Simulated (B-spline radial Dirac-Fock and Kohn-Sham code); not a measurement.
**Np⁷⁶⁺: scattering cross sections and density moments**

System: Np⁷⁶⁺, configuration [Ne] 3s2 3p5.

These are calculated numbers from a radial finite-basis atomic code; the model is Dirac-Fock orbitals of the configuration average with a finite nucleus.

- Sum of ⟨r⟩: 1.404 bohr
- Sum of ⟨r²⟩: 0.1802 bohr²
- Sum of ⟨1/r⟩: 548.89 per bohr
- Langevin diamagnetic susceptibility: -0.143 × 10⁻⁶ cm³/mol
- Lamb shielding (α²/3)Σ⟨1/r⟩: 9743 ppm

Coherent scattering is the Thomson cross section weighted by f₀², without anomalous dispersion; incoherent scattering is Klein-Nishina weighted by S. The Lamb formula is the non-relativistic shielding expression. Electron correlation is left out. A dash stands where the photon energy is too low for the approximation behind that column; near and below the binding energies the other columns are rough too.

```
hν (keV)  coherent (b)  incoherent (b)  incoherent per electron (b)
       1         192.2               –                            –
       2         191.9               –                            –
  8.0478         186.1               –                            –
      10         182.9               –                            –
     100         39.86           4.516                        0.266
     200         14.31           5.062                        0.298
     500         3.061           4.389                        0.258
    1000        0.8479           3.419                        0.201
```

Incoherent scattering overtakes coherent scattering between 200 and 500 keV.
